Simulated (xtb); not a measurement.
C2H3AlFNO, SMILES [CH3][Al]([F])[N]=C=O. All values are semi-empirical tight-binding results from xtb (GFN2-xTB unless named), good for trends rather than for accurate numbers. Geometry: GFN2-xTB. The structure was generated by enumeration; whether it is a known compound was not checked. Other conformers were not sampled.

Optimised geometry:

Bonded distances (Å): Al1–F2 1.649, Al1–C3 1.974, Al1–N7 1.792, C3–H4 1.091, C3–H5 1.091, C3–H6 1.091, N7–C8 1.194, C8–O9 1.155. Bond angles (°): F2–Al1–C3 124.6, F2–Al1–N7 113.4, C3–Al1–N7 122.0, Al1–C3–H4 110.8, Al1–C3–H5 111.1, Al1–C3–H6 111.9, H4–C3–H5 106.7, H4–C3–H6 108.3, H5–C3–H6 107.9, Al1–N7–C8 179.4, N7–C8–O9 179.5.

For metal compounds this method's bond lengths and energies can be far off.

```yaml
orbital_gap: 4.70 eV
zero_point_energy: 31.4 kcal/mol
G − E(el) at 298.15 K (modified RRHO): 10.2 kcal/mol
```

Computed atomic charges and the Wiberg bond orders between heavy atoms:
charges (e) Al1 0.42, F2 -0.25, C3 -0.20, H4 0.08, H5 0.08, H6 0.08, N7 -0.28, C8 0.34, O9 -0.27. Bond orders Al1–F2 1.25, Al1–C3 1.08, Al1–N7 1.05, N7–C8 1.96, N7–O9 0.35, C8–O9 1.91.
